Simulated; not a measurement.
Values are calculated unless marked as measured or tabulated.
Bk2+, 95 electrons, occupied as [Rn] 5f6 7s2 7p1 (not the ground configuration).

Code: a radial shooting solver on a logarithmic mesh with Libxc functionals. Model: Dirac Kohn-Sham, PBE, spin-unpolarised, spherical densities, finite nucleus; open shells fill j = l - 1/2 first; Fermi nuclear charge, rms radius 5.82 fm (estimated from 0.836 A^(1/3) + 0.57 fm).

Energy parts (Ry):
total: -64394.9836
kinetic: 81200.2888
electron-nucleus: -168138.0416
Hartree: 23597.0221
exchange-correlation: -1054.2529

Orbitals (lengths in bohr, moments of r in powers of bohr):
orbital	occ.	eigenvalue (Ry)	<r^4>	small-component weight
1s1/2	2	-9682.277	1.474e-07	1.44e-01
2s1/2	2	-1847.779	0.00001943	3.44e-02
2p1/2	2	-1787.523	0.00001089	3.46e-02
2p3/2	4	-1420.336	0.00002260	2.86e-02
3s1/2	2	-476.2791	0.0006895	1.19e-02
3p1/2	2	-448.2393	0.0005773	1.19e-02
3p3/2	4	-362.4668	0.0009810	1.01e-02
3d3/2	4	-317.9827	0.0006121	9.99e-03
3d5/2	6	-301.1286	0.0007098	9.56e-03
4s1/2	2	-126.9841	0.01361	4.41e-03
4p1/2	2	-114.0291	0.01364	4.31e-03
4p3/2	4	-91.06893	0.02190	3.63e-03
4d3/2	4	-70.47119	0.02226	3.41e-03
4d5/2	6	-66.32923	0.02527	3.25e-03
4f5/2	6	-39.20758	0.02457	2.91e-03
4f7/2	8	-38.08033	0.02610	2.84e-03
5s1/2	2	-30.84417	0.2285	1.49e-03
5p1/2	2	-25.58739	0.2664	1.40e-03
5p3/2	4	-19.79058	0.4298	1.15e-03
5d3/2	4	-12.04231	0.6700	9.44e-04
5d5/2	6	-11.16961	0.7688	8.90e-04
6s1/2	2	-6.25069	4.819	3.92e-04
6p1/2	2	-4.60873	7.174	3.26e-04
6p3/2	4	-3.54585	12.63	2.48e-04
5f5/2	6	-2.72836	3.535	5.00e-04
5f7/2	0	-2.59921	3.892	4.81e-04
7s1/2	2	-1.51646	134.7	7.82e-05
7p1/2	1	-1.13047	241.7	5.92e-05
7p3/2	0	-0.96351	385.2	4.86e-05

The highest occupied level is 7p1/2 at -15.381 eV. The configuration is held as typed, so some empty levels lie below it. The density falls to 0.001 e/bohr^3 at r = 4.74 bohr. Summed over all electrons, <r^2> = 75.91 bohr^2, which gives a Langevin (diamagnetic) susceptibility term of -60.1 x 10^-6 cm^3/mol. The electron density at the nucleus is 9.454e+06 e/bohr^3.

Run time: the calculation behind this needed 0.2 s of wall time on one thread (processor not recorded).
